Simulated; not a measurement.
Cu, 29 electrons, occupied as [Ar] 3d9 4s1 4d1 (not the ground configuration). All-electron calculation, Dirac Kohn-Sham, PBE, spin-unpolarised, spherical densities, finite nucleus; open shells fill j = l - 1/2 first; Fermi nuclear charge, rms radius 3.8823 fm. Program: a radial shooting solver on a logarithmic mesh with Libxc functionals.

Normalised radial functions P(r) = r R(r) (large component), r in bohr:

```
   r/bohr * 3p3/2, o 4d5/2 (the largest magnitude, 1.24, reaches the edge; | marks zero, & curves that meet)
 0.004398                             &
 0.006008                             &
 0.008208                             &
  0.01121                             o*
  0.01544                             o*
   0.0211                             o *
  0.02882                             o  *
  0.03937                             o    *
  0.05379                             o       *
  0.07348                             o          *
   0.1004                             o             *
   0.1372                             o             *
   0.1874                             o         *
    0.256                             |&
   0.3497                 *           |o
   0.4777     *                       |o
   0.6579  *                          |o
   0.8988        *                    |o
    1.228                 *           o
    1.678                        *    o
    2.292                           o*|
    3.131                          o  *
    4.277                         o   *
    5.843                       o     *
    7.983                      o      *
    10.91                      o      *
     14.9                         o   *
    20.36                            o*
    27.81                             &
```

3p3/2: eigenvalue -82.620 eV, 1 radial node at r = 0.261 bohr, <r> = 0.748 bohr, 90 % of the charge inside 1.16 bohr. 4d5/2 (empty): eigenvalue -0.710 eV, 1 radial node at r = 1.44 bohr, <r> = 9.85 bohr, 90 % of the charge inside 14.8 bohr.

Cost: the run behind this took 0.11 s on one thread (processor not recorded).
